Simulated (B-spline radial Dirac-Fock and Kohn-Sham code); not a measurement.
**Bk³⁺: N7-O45O45 lines in intermediate coupling**

System: berkelium as Bk³⁺, 1s2 2s2 2p6 3s2 3p6 3d10 4s2 4p6 4d10 4f14 5s2 5p6 5d10 5f7 6s2 6p6 7p1 (an excited configuration).

Input file task.json (cfg lists n, l and occupation; rrms is the nuclear radius in fm):

```json
{"items": [{
  "Z": 97,
  "q": 3,
  "cfg": [[1, 0, 2], [2, 0, 2], [2, 1, 6], [3, 0, 2], [3, 1, 6], [3, 2, 10], [4, 0, 2], [4, 1, 6], [4, 2, 10], [4, 3, 14], [5, 0, 2], [5, 1, 6], [5, 2, 10], [5, 3, 7], [6, 0, 2], [6, 1, 6], [7, 1, 1]],
  "A": 247,
  "rrms": 5.8153,
  "do": ["binding", "quiet", "double"]
}]}
```

Launch: `python xray_run.py task.json out`

Model: ΔSCF Dirac-Fock with Breit, self-energy and vacuum polarisation, finite nucleus, configuration average. Program: an atomic code on a B-spline grid. The two-hole levels come from diagonalising the Coulomb interaction among the jj configurations; intensities are independent-particle Coulomb rates. Kinetic energies are from the vacuum level. Correlation and solid-state effects are left out. Open outer shells are spectators and are not coupled to the holes.

```
kinetic energy (eV)  J  leading jj holes (weight)  leading LS term (weight)  intensity (%)
              159.1  0                O4O4 (0.97)                ¹S0 (0.56)            4.0
              165.0  2                O4O4 (0.99)                ³F2 (0.56)            3.0
              174.4  4                O4O5 (0.99)                ¹G4 (0.88)           51.1
              174.9  1                O4O5 (1.00)                ³P1 (1.00)            0.2
              175.9  2                O4O5 (0.98)                ³P2 (0.51)            4.4
              178.1  3                O4O5 (1.00)                ³F3 (1.00)            6.5
              182.9  0                O5O5 (0.97)                ³P0 (0.56)            1.9
              187.4  2                O5O5 (1.00)                ¹D2 (0.49)            8.8
              189.4  4                O5O5 (0.99)                ³F4 (0.88)           20.2
```

The strongest line, by its leading LS label ¹G4, lies at 174.4 eV. The mean weight of the leading component is 0.99 in jj and 0.72 in LS coupling, so jj labels describe these levels better.

Values without a named source are computed, but for edge energies of neutral atoms, which are taken from tables.
